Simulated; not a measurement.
Program: an electronic-structure code.

input.yaml

```yaml
crystal:
  lattice:
    - [7.398, 0.0, 0.0]
    - [-3.699, 6.406856, 0.0]
    - [0.0, 0.0, 11.0]
  atoms:
    - { symbol: C, position: [0.00097349, 0.00036668, 0.07440832] }
    - { symbol: C, position: [0.2226657, 0.11283085, 0.07446427] }
    - { symbol: C, position: [0.00101393, 0.3336568, 0.07442591] }
    - { symbol: C, position: [0.2226987, 0.44613707, 0.0743866] }
    - { symbol: C, position: [0.00098497, 0.6670603, 0.07459374] }
    - { symbol: C, position: [0.22271902, 0.77946669, 0.07454385] }
    - { symbol: C, position: [0.33430241, 0.00037847, 0.0745218] }
    - { symbol: C, position: [0.55600299, 0.1127797, 0.07452724] }
    - { symbol: C, position: [0.33431382, 0.33370978, 0.07443396] }
    - { symbol: C, position: [0.55596748, 0.44614952, 0.07446557] }
    - { symbol: C, position: [0.33433515, 0.66700134, 0.07444174] }
    - { symbol: C, position: [0.55598879, 0.77944339, 0.0744303] }
    - { symbol: C, position: [0.66763736, 0.00032322, 0.07446603] }
    - { symbol: C, position: [0.88932314, 0.11278014, 0.0744125] }
    - { symbol: C, position: [0.66758481, 0.33368621, 0.07456497] }
    - { symbol: C, position: [0.88932302, 0.44609038, 0.0746003] }
    - { symbol: C, position: [0.66760501, 0.66701852, 0.07440287] }
    - { symbol: C, position: [0.88928806, 0.77949503, 0.07442587] }
    - { symbol: C, position: [0.95345227, 0.56376478, 0.38537654] }
    - { symbol: O, position: [1.09056974, 0.52828672, 0.38469451] }
    - { symbol: O, position: [0.81633815, 0.59922601, 0.38668601] }
basis:
  ecutwfc: 420.0
kpoints:
  mp_grid: { grid: [2, 2, 1] }
hamiltonian:
  xc: pbesol
scf:
  occupations: { method: fermi_dirac, width: 0.02 }
  lower_state_search: "off"
  max_iter: 70
neb:
  images: 7
  f_tol: 0.05
  initial_path: idpp
  max_iterations: 8
  spring: 1.0
  final_atoms:
    - { symbol: C, position: [-0.02882294, -0.01233018, 0.07170031] }
    - { symbol: C, position: [0.1958743, 0.10474206, 0.09486419] }
    - { symbol: C, position: [-0.02365347, 0.32441633, 0.06486913] }
    - { symbol: C, position: [0.19952555, 0.43651996, 0.06424755] }
    - { symbol: C, position: [-0.02136986, 0.65730334, 0.06955321] }
    - { symbol: C, position: [0.19578372, 0.76302713, 0.07125238] }
    - { symbol: C, position: [0.31286661, -0.01230544, 0.09463071] }
    - { symbol: C, position: [0.53762638, 0.1049061, 0.07159125] }
    - { symbol: C, position: [0.31298469, 0.32951191, 0.07184067] }
    - { symbol: C, position: [0.53013341, 0.43525779, 0.06990129] }
    - { symbol: C, position: [0.30923708, 0.65606147, 0.06390636] }
    - { symbol: C, position: [0.53243897, 0.76817895, 0.06459334] }
    - { symbol: C, position: [0.64461202, -0.00858313, 0.0640981] }
    - { symbol: C, position: [0.8642079, 0.1011784, 0.06426652] }
    - { symbol: C, position: [0.64338043, 0.32205672, 0.06985311] }
    - { symbol: C, position: [0.86636719, 0.43433457, 0.0657688] }
    - { symbol: C, position: [0.64239998, 0.65823642, 0.06576487] }
    - { symbol: C, position: [0.86541, 0.77051655, 0.06971231] }
    - { symbol: C, position: [1.07498695, 0.60092031, 0.36444759] }
    - { symbol: O, position: [1.25435027, 1.04579452, 0.20728739] }
    - { symbol: O, position: [0.99923365, 0.64113719, 0.44130546] }
  order_check: false
  n_images: 5
```

Run as:

```bash
$ dft run input.yaml --threads 1 --pin off --max-ram 3072MiB --backend cpu --events-out ev --progress --plain --runs-dir out
```

What happens when this is run?

The program refused the input.

```
Error: YAML parse error: error: line 67 column 3: unknown field `n_images`, expected one of images, spring, climbing, order_check, relax_end_points, f_tol, exx_force_gate, max_iterations, max_displacement, density_extrapolation, optimiser, initial_path, freeze_fraction, magnetization_jump, magnetization_bend, levels_near_fermi, parallel_images, constraints, final_atoms
  --> <input>:67:3
   |
65 |     - { symbol: O, position: [0.99923365, 0.64113719, 0.44130546] }
66 |   order_check: false
67 |   n_images: 5
   |   ^ unknown field `n_images`, expected one of images, spring, climbing, order_check, relax_end_points, f_tol, exx_force_gate, max_iterations, max_displacement, density_extrapolation, optimiser, initial_path, freeze_fraction, magnetization_jump, magnetization_bend, levels_near_fermi, parallel_images, constraints, final_atoms
68 | checkpoint: { write: ck, compress: false, write_wavefunctions: fals…
```

Time and hardware: the PBEsol path search behind this (21 atoms in its input) lasted 0.02 s of wall time on one thread of Arm Neoverse V1. The host was shared, and the program was a development build.
